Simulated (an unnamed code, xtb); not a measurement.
Relative energy of two structures of C4H7ClGaN

Structure X is a singlet given by its coordinates and structure Y is a singlet given by its coordinates. Both are isolated molecules in the gas phase, relaxed with r2SCAN-D4/def2-SVP.

X (Å):

```yaml
atoms:
  - { symbol: C, position_ang: [-0.9443, -1.4133, 0.8239] }
  - { symbol: C, position_ang: [0.4083, -0.7574, 1.0964] }
  - { symbol: C, position_ang: [0.5259, 0.6568, 0.4674] }
  - { symbol: C, position_ang: [0.1178, 0.5387, -0.9196] }
  - { symbol: Cl, position_ang: [-3.5005, -1.1584, -1.4925] }
  - { symbol: Ga, position_ang: [-1.4333, -1.7216, -1.0921] }
  - { symbol: N, position_ang: [-0.3155, 0.2134, -1.9529] }
  - { symbol: H, position_ang: [-0.7917, -2.7405, -2.0784] }
  - { symbol: H, position_ang: [-1.7588, -0.8260, 1.2843] }
  - { symbol: H, position_ang: [-0.9696, -2.4050, 1.3095] }
  - { symbol: H, position_ang: [0.5994, -0.6364, 2.1776] }
  - { symbol: H, position_ang: [1.2309, -1.3781, 0.7006] }
  - { symbol: H, position_ang: [1.5489, 1.0596, 0.5371] }
  - { symbol: H, position_ang: [-0.1519, 1.3717, 0.9653] }
```

Close contacts (Å): C1–C2 1.53, C1–Ga6 2.00, C2–C3 1.55, C3–C4 1.45, C4–N7 1.17, Cl5–Ga6 2.18, Ga6–N7 2.39, C1–H9 1.10, C1–H10 1.10, C2–H11 1.10, C2–H12 1.10, C3–H13 1.10, C3–H14 1.10, Ga6–H8 1.56.

Y (Å):

```xyz
14

C     0.6922    0.1820    1.9890
C     2.1705   -0.4387   -0.8124
C     2.3865   -0.8882    0.4485
C     2.2021   -0.0501    1.6523
Cl   -0.4614   -2.9580   -0.4055
Ga   -0.2561   -0.7886   -0.4557
N    -0.2991   -0.0255    1.2508
H     0.5668    0.6076    3.0083
H    -0.7536   -0.0539   -1.7289
H     2.2699   -1.1048   -1.6761
H     2.0578    0.6327   -1.0202
H     2.5315   -1.9659    0.5981
H     2.6811   -0.4887    2.5418
H     2.6290    0.9609    1.5182
```

Close contacts (Å): C1–C4 1.56, C1–N7 1.25, C2–C3 1.36, C2–Ga6 2.48, C3–C4 1.48, Cl5–Ga6 2.18, Ga6–N7 1.87, C1–H8 1.11, C2–H10 1.10, C2–H11 1.10, C3–H12 1.10, C4–H13 1.10, C4–H14 1.11, Ga6–H9 1.55.

Problem. Estimate E(Y) − E(X) at the level CCSD(T)/def2-SVP + ΔMP2/def2-TZVPP.

Solution. Calculated at CCSD(T)/def2-SVP + ΔMP2/def2-TZVPP: E(Y) − E(X) = +12.5 kcal/mol, so structure X lies lower.

Level by level:

| level | geometry | E(Y) − E(X) (kcal/mol) | departure from the last row (kcal/mol) | job, with rough time for the two |
| --- | --- | --- | --- | --- |
| r2SCAN-D4/def2-SVP | r2SCAN-D4/def2-SVP | +8.9 | −3.6 | optimisation, 2.1 min |
| HF/def2-SVP | r2SCAN-D4/def2-SVP | +14.5 | +2.0 | part of the CCSD(T) run |
| MP2/def2-SVP | r2SCAN-D4/def2-SVP | +17.4 | +4.9 | part of the CCSD(T) run |
| CCSD(T)/def2-SVP | r2SCAN-D4/def2-SVP | +13.9 | +1.5 | single point |
| CCSD(T)/def2-SVP + ΔMP2/def2-TZVPP | r2SCAN-D4/def2-SVP | +12.5 |  | single point, 3.8 min |

None of the levels shown reverses the order. The largest departure from CCSD(T)/def2-SVP + ΔMP2/def2-TZVPP is that of MP2/def2-SVP, 4.9 kcal/mol. Levels run at GFN2-xTB geometries aren't shown. The last row adds to CCSD(T) the change of the MP2 difference between the two basis sets, here −1.5 kcal/mol.

With thermal terms from frequencies at re-optimised GFN2-xTB minima (ideal gas, soft modes damped towards free rotors, one conformer each, 298.15 K, 1 atm): the zero-point term adds −0.9 kcal/mol; ΔH is +11.6 and ΔG +11.4 kcal/mol.

The correlated steps freeze 19 core orbitals; the filled d shell of Ga is correlated, in a basis made for valence electrons. Codes used: unnamed code, xtb 6.7.1; the last row on 2 threads of Intel(R) Xeon(R) Processor @ 2.70GHz on a shared host.
